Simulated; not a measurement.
Harmonic frequencies (cm⁻¹) at PBE0-D4/def2-TZVP from the program: 55, 65, 94, 202, 249, 280, 328, 405, 505, 552, 572, 654, 785, 914, 960, 1042, 1211, 1248, 1405, 1428, 1489, 1501, 1857, 1875, 1879, 3012, 3029, 3045, 3091, 3097.

Each molecule was computed in one conformer, which needn't be the lowest.

**Question.** Which molecule is it?
A. `N=C[SiH](N)F`
B. `C[CH2][AlH][AlH2]`
C. `N=C1OB1[SiH3]`
D. `CN1C[SiH2]1`

**Answer.** B.

Wall times of runs on species here: PBE0-D4/def2-TZVP vibrational analysis (4 runs), 93 s to 4.2 min each. They ran on 2 to 4 threads of various Arm Neoverse and Intel Xeon processors. Shared hosts; development build.
